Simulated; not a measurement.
Reaction (formal exchange of groups at a B–C bond): `CC(Cl)BN` + `CB(C)Cl` → `CB(C)BN` + `CC(Cl)Cl`

Calculated with an electronic-structure code (gas phase, PBE0-D4/def2-TZVP geometries, no zero-point term in ΔE). CCSD(T)/CBS adds triple-zeta CCSD(T) − MP2 to the extrapolated MP2 energy (def2 sets, frozen cores). Functionals use def2-TZVPP. B3LYP here is the variant with VWN-RPA as its local correlation; programs differ in this. One conformer a species, not always the lowest.

| level | ΔE (kJ/mol) | difference from CCSD(T)/CBS |
| --- | --- | --- |
| PBE-D4 | 190.2 | -8.8 |
| r2SCAN-D4 | 200.6 | 1.6 |
| B3LYP-D4 | 197.0 | -2.0 |
| ωB97X-V | 196.2 | -2.8 |
| ωB97M-V | 202.0 | 3.0 |
| PBE | 189.5 | -9.5 |
| PBE0 | 195.7 | -3.3 |
| B3LYP | 195.9 | -3.1 |
| HF/def2-TZVPP | 208.3 | 9.3 |
| SCS-MP2/def2-TZVPP | 203.3 | 4.3 |
| CCSD/def2-TZVPP | 202.8 | 3.8 |
| CCSD(T)/def2-TZVPP | 202.2 | 3.2 |
| MP2/def2-QZVPP | 205.8 | 6.8 |
| SCS-MP2/def2-QZVPP | 201.6 | 2.6 |
| HF/CBS(def2) | 207.2 | 8.2 |
| CCSD/CBS(def2) | 199.6 | 0.6 |
| CCSD(T)/CBS | 199.0 | 0 |

Largest T1 diagnostic among the species: 0.012.

From PBE to PBE0 (25 % exact exchange), in def2-TZVPP and without D4, ΔE moves by +6.2 kJ/mol.

CCSD(T)/CBS has its own doubt, a few kJ/mol and more with outer-core shells, so smaller differences from it don't rank the levels.

Wall-clock times of runs on species here (8 to 14 atoms): PBE-D4/def2-TZVPP single point (4 runs), 1.8 to 2.9 s each; PBE0-D4/def2-TZVP vibrational analysis (3 runs), 86 s to 2.8 min each. They ran on 2 to 4 threads of Arm Neoverse V1 or Arm Neoverse V2 (where recorded). Some hosts were shared with other jobs. The program was a development build.
